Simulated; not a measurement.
trans-V(py)2Cl4 (C₁₀H₁₀Cl₄N₂V). Total charge 0; doublet. Geometry PBE-D4/def2-SVP, basis def2-TZVP.

```json
{"run": "A", "HOMO (eV)": "-7.25", "LUMO (eV)": "-4.10"}
{"run": "B", "HOMO (eV)": "-5.02", "LUMO (eV)": "-4.79"}
{"run": "C", "HOMO (eV)": "-5.69", "LUMO (eV)": "-4.97"}
{"run": "D", "HOMO (eV)": "-6.94", "LUMO (eV)": "-4.25"}
```

B3LYP takes the VWN-RPA correlation. Single mean-field runs in def2-TZVP are fitted with def2-universal-jkfit.

HOMO and LUMO are taken over both spins.

Q: The runs used B3LYP, PBE, PBE0, r2SCAN. Estimate which is which.

A: A PBE0 (25 % exact exchange); B PBE (0 % exact exchange); C r2SCAN (0 % exact exchange); D B3LYP (20 % exact exchange). Exact exchange lowers occupied and raises empty levels; among semilocal functionals meta-GGAs tend to open the gap a little, and such runs are hard to tell apart. The gap grows from 0.23 eV (PBE) to 3.15 eV (PBE0).

Timing: 4 timed runs behind this (inputs of 27 atoms) needed 16 to 22 s of wall time each, on one NVIDIA H100 GPU, with 2 threads of AMD EPYC 7R13. For example: PBE-D4/def2-TZVP single point, 20 s. The hosts and some GPUs were shared, and the program was a development build.
